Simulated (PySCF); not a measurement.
CH3Cl3OSi, SMILES [Si](Cl)(OC)(Cl)Cl. Atoms are numbered in the order given.

```xyz
9

C     -2.3881    -1.1501     0.0000
O     -0.9740    -1.3197     0.0000
Si     0.1102    -0.0795     0.0000
Cl    -0.1374     1.1052    -1.6698
Cl     1.9740    -0.9205     0.0000
Cl    -0.1374     1.1052     1.6698
H     -2.8501    -2.1562     0.0000
H     -2.7288    -0.5993     0.9036
H     -2.7288    -0.5993    -0.9036
```

Geometry: PBE-D3(BJ)/def2-SVP. One conformer was computed; it need not be the lowest.

Computed with PBE/def2-TZVP (PySCF).

ESP charges are fitted to the potential on shells at 1.4 to 2.0 van der Waals radii. Atomic charges (e):

| atom | IAO | ESP fit | Mulliken | meta-Löwdin | Löwdin |
|---|---|---|---|---|---|
| C1 | [?] | -0.28 | -0.22 | -0.13 | -0.36 |
| O2 | -0.60 | -0.08 | -0.26 | -0.57 | 0.09 |
| Si3 | [?] | -0.06 | 0.61 | 1.09 | -0.88 |
| Cl4 | [?] | -0.01 | -0.18 | -0.26 | 0.26 |
| Cl5 | [?] | 0.02 | -0.15 | -0.23 | 0.29 |
| Cl6 | [?] | -0.01 | -0.18 | -0.26 | 0.26 |
| H7 | 0.16 | 0.14 | 0.14 | 0.13 | 0.12 |
| H8 | 0.14 | 0.14 | 0.13 | 0.11 | 0.11 |
| H9 | 0.14 | 0.14 | 0.13 | 0.11 | 0.11 |

**Question.** Fill in the missing entries. (The exact figures need the calculation; the answer reports its results.)

**Answer.** 
- C1, IAO: -0.21
- Si3, IAO: 1.19
- Cl4, IAO: -0.28
- Cl5, IAO: -0.26
- Cl6, IAO: -0.28

Computed Mayer and Wiberg (Löwdin basis) orders of the bonds:
```json
[
 {"bond": "C1–O2", "Mayer": "0.95", "Wiberg": "1.48"},
 {"bond": "O2–Si3", "Mayer": "1.28", "Wiberg": "1.62"},
 {"bond": "Si3–Cl4", "Mayer": "1.19", "Wiberg": "1.83"},
 {"bond": "Si3–Cl5", "Mayer": "1.25", "Wiberg": "1.88"},
 {"bond": "Si3–Cl6", "Mayer": "1.19", "Wiberg": "1.83"},
 {"bond": "C1–H7", "Mayer": "0.96", "Wiberg": "0.94"},
 {"bond": "C1–H8", "Mayer": "0.96", "Wiberg": "0.94"},
 {"bond": "C1–H9", "Mayer": "0.96", "Wiberg": "0.94"}
]
```
